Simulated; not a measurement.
A nudged elastic band was laid between two geometries of C$_{2}$H$_{6}$BNS (11 atoms, charge 0, multiplicity 1).

Theory: RKS PBE/def2-SVP.

```json
{"movable images": "7", "climbing image": "yes", "spring": "5.0 eV/Å²", "optimiser": "quadratic models (default)", "start path": "IDPP", "force threshold": "0.05 eV/Å", "iteration limit": "60", "end points": "relaxed"}
```

Image 0:

```xyz
11
Properties=species:S:1:pos:R:3
B -1.411 0.299 0.105
C 0.062 -0.274 0.156
N 0.796 -0.579 1.230
C 0.669 -0.004 -1.169
S -0.149 1.630 -0.807
H -1.894 0.680 1.164
H -2.160 -0.178 -0.737
H 1.818 -0.618 1.198
H 0.361 -0.516 2.153
H 1.776 0.023 -1.248
H 0.197 -0.522 -2.025
```

Image 8:

```xyz
11
Properties=species:S:1:pos:R:3
B -1.411 0.299 0.105
C 0.062 -0.274 0.156
N 0.796 -0.578 1.230
C 0.669 -0.004 -1.169
S -0.149 1.630 -0.808
H -2.160 -0.178 -0.736
H -1.893 0.681 1.164
H 1.818 -0.618 1.198
H 0.362 -0.516 2.153
H 1.776 0.023 -1.247
H 0.197 -0.522 -2.026
```

(1) What changes between the two ends?

(2) What energy profile does the band end with?

(3) What is the geometry of the highest image?

(4) What are the harmonic wavenumbers there?

## Answers

(1) No bond is made or broken. The dihedral H7–B1–C2–S5 goes from 102 to -109°. The two ends are copies of one structure, up to a mirror image or an exchange of like atoms.

(2) The forces met the threshold. The highest image is number 5 of 0 to 8, 29.9 kcal/mol above the ends, which have the same energy within 2 meV. A vibrational analysis at the climbing image gives one clearly imaginary mode, 344i cm⁻¹: a first-order saddle point.

```csv
image,path coordinate (Å),energy (kcal/mol),dihedral H7–B1–C2–S5 (°)
0,0.00,0.0,102
1,0.72,5.5,84
2,1.44,16.2,55
3,2.16,22.9,26
4,2.88,27.3,-5
5,3.60,29.9,-33
6,4.31,25.9,-59
7,5.01,11.0,-88
8,5.72,0.0,-109
```

(3) 
```xyz
11
Properties=species:S:1:pos:R:3
B -1.540 -0.027 0.202
C 0.020 0.177 0.075
N 0.724 0.207 1.297
C 0.656 -0.522 -1.084
S 0.585 1.274 -1.408
H -1.927 -1.095 0.645
H -2.345 0.821 -0.125
H 1.744 0.226 1.173
H 0.456 0.998 1.891
H 1.660 -0.957 -0.910
H 0.032 -1.159 -1.737
```

(4) 344i, 209, 245, 314, 346, 397, 483, 663, 706, 809, 842, 884, 938, 974, 1024, 1057, 1161, 1275, 1330, 1417, 1587, 2511, 2615, 3004, 3091, 3423, 3520 cm⁻¹.

The run took 87 s on 2 threads of Intel(R) Xeon(R) 6975P-C (Granite Rapids), on a shared host, peak memory 0.16 GiB.
